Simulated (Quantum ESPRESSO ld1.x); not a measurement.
The numbers below are computed, except where a source is named.
All-electron atom: Md IV in [Hg] 5f12 6p5 7s1 (not the ground configuration).

Level of theory: scalar-relativistic Kohn-Sham, LDA (Slater exchange, Perdew-Zunger correlation), spin-polarised, spherical densities, point nucleus; open shells are filled with parallel spins first (ld1.x of Quantum ESPRESSO 7.5).

Energy parts (eV):
| part | energy |
|---|---|
| total | -969650.5 |
| kinetic | 1198719.5 |
| electron-nucleus | -2506086.2 |
| Hartree | 352499.6 |
| exchange-correlation | -14783.4 |

Orbitals (lengths in bohr, moments of r in powers of bohr):
| orbital | occ. | eigenvalue (eV) | <1/r> | <r^2> |
|---|---|---|---|---|
| 1s up | 1 | -146623 | 148.0 | 0.0001978 |
| 1s down | 1 | -146623 | 148.0 | 0.0001978 |
| 2s up | 1 | -28477.5 | 34.88 | 0.002920 |
| 2s down | 1 | -28477.4 | 34.88 | 0.002920 |
| 2p up | 3 | -22726.6 | 27.26 | 0.002776 |
| 2p down | 3 | -22726.5 | 27.26 | 0.002776 |
| 3s up | 1 | -7421.53 | 12.69 | 0.01878 |
| 3s down | 1 | -7421.19 | 12.69 | 0.01878 |
| 3p up | 3 | -5861.07 | 10.60 | 0.02107 |
| 3p down | 3 | -5860.71 | 10.60 | 0.02107 |
| 3d up | 5 | -4712.63 | 9.711 | 0.01771 |
| 3d down | 5 | -4712.33 | 9.711 | 0.01771 |
| 4s up | 1 | -2013.61 | 5.562 | 0.08503 |
| 4s down | 1 | -2013.33 | 5.562 | 0.08503 |
| 4p up | 3 | -1506.78 | 4.737 | 0.1025 |
| 4p down | 3 | -1506.52 | 4.737 | 0.1025 |
| 4d up | 5 | -1069.52 | 4.271 | 0.1107 |
| 4d down | 5 | -1069.23 | 4.271 | 0.1107 |
| 4f up | 7 | -629.817 | 3.932 | 0.1041 |
| 4f down | 7 | -629.441 | 3.932 | 0.1041 |
| 5s up | 1 | -492.686 | 2.584 | 0.3441 |
| 5s down | 1 | -491.686 | 2.586 | 0.3438 |
| 5p up | 3 | -329.273 | 2.180 | 0.4480 |
| 5p down | 3 | -328.072 | 2.182 | 0.4474 |
| 5d up | 5 | -178.565 | 1.833 | 0.6022 |
| 5d down | 5 | -177.191 | 1.835 | 0.6010 |
| 6s up | 1 | -97.7580 | 1.105 | 1.622 |
| 6s down | 1 | -96.1318 | 1.104 | 1.624 |
| 6p up | 3 | -58.9089 | 0.8589 | 2.541 |
| 6p down | 2 | -57.3795 | 0.8572 | 2.549 |
| 5f up | 7 | -41.4734 | 1.295 | 1.250 |
| 5f down | 5 | -39.9196 | 1.296 | 1.250 |
| 7s up | 1 | -27.7374 | 0.4543 | 8.598 |
| 7s down | 0 | -26.4377 | 0.4509 | 8.764 |

The highest occupied level is 7s up at -27.737 eV. Spin moment in Bohr magnetons: 4.

Timing: the run behind this took 2.2 s on one thread (processor not recorded).
